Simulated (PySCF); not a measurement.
These are B3LYP-D3(BJ)/def2-TZVP // B3LYP-D3(BJ)/def2-SVP (PySCF) values and carry that method's errors. All species are isolated molecules in the gas phase. One relaxed conformer stands for a flexible species; it need not be the lowest. B3LYP has the VWN-RPA correlation part, as in Gaussian. Excitations are Tamm–Dancoff values on a coarser integration grid. The basis has no diffuse functions, so Rydberg states are missing or too high.

Reference species (SMILES): `CO[SiH2][Si@@H]([SiH3])C(F)(F)F` (C–O–Si–Si torsion -177°, O–Si–Si–Si torsion 25°) (neutral, multiplicity 1).

```
Property                Value
-------------------  --------
T1 excitation (TDA)   5.26 eV
HOMO                 -7.95 eV
HOMO–LUMO gap         6.87 eV
LUMO                 -1.08 eV
```

After one change: the T1 excitation (TDA) increases by 0.37 eV; the HOMO is nearly the same; the HOMO–LUMO gap increases by 0.33 eV; the LUMO rises by 0.33 eV.

Task: Name the change that produced these shifts. The new species is one of these.
A) `CO[Si]([SiH3])([SiH3])C(F)(F)F` (C–O–Si–Si torsion 175°)
B) `CO[SiH2][SiH2][SiH2]C(F)(F)F`
C) `CO[Si@@H]([SiH3])[SiH2]C(F)(F)F` (C–O–Si–Si torsion 63°, Si–Si–Si–C torsion -44°)
D) `CO[Si@@H]([SiH2][SiH3])C(F)(F)F` (C–O–Si–Si torsion -180°, O–Si–Si–Si torsion 65°)

Result: D, `CO[Si@@H]([SiH2][SiH3])C(F)(F)F` (C–O–Si–Si torsion -180°, O–Si–Si–Si torsion 65°)
